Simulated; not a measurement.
```yaml
crystal:
  periodic: [false, false, false]
  atoms:
    - {symbol: W, position_ang: [-0.191343, 1.095171, 1.070174]}
    - {symbol: W, position_ang: [-0.376770, 0.538582, -1.459861]}
    - {symbol: W, position_ang: [1.906360, -0.749463, -0.153580]}
    - {symbol: W, position_ang: [-2.474385, 0.554813, 0.047566]}
    - {symbol: Se, position_ang: [-2.521124, 1.317503, -2.334676]}
    - {symbol: Se, position_ang: [1.096474, -0.472385, 2.492400]}
    - {symbol: Se, position_ang: [4.080783, -0.733968, -0.807593]}
    - {symbol: Se, position_ang: [0.610970, -1.589968, -2.080157]}
    - {symbol: Se, position_ang: [1.418168, -2.597911, 1.374094]}
    - {symbol: Se, position_ang: [1.518159, 1.945641, -0.541591]}
    - {symbol: Se, position_ang: [-2.905904, -1.624648, 0.589707]}
    - {symbol: Se, position_ang: [-2.161398, 2.316644, 1.803539]}
basis:
  gaussian: {orbitals: def2-SVPD, fitting: {mean_field: def2-universal-jkfit}}
total_charge: 1
magnetization: {spin_polarized: true, initial_magnetization: 1}
hamiltonian: {xc: {name: HF}}
correlation: {method: mp2, frozen_orbitals: {W: 0}}
scf: {omitted_lower_state_checks: [starts]}
output: {forces: true}
```

```sh
$ dft run in.yaml --threads 2 --pin off --events-out ev --progress --plain --max-ram 32768MiB --backend cuda --devices 0, --max-vram 18GiB
```

Shortened log:

```
Functional definition: HF
Error: "frozen_orbitals" has no count for Se
```

**Question.** What is wrong with this run?

**Answer.** Frozen orbitals are typed for one element alone, and the program wants a count for each (the count typed has to fit that element's core, too). The input was rejected before any iteration.

Timing: the calculation behind this (12 atoms in its input) lasted 7.5 s of wall time on one NVIDIA H100 GPU, with 2 threads of AMD EPYC 7R13. The host and GPU were shared with other jobs. The program was a development build.
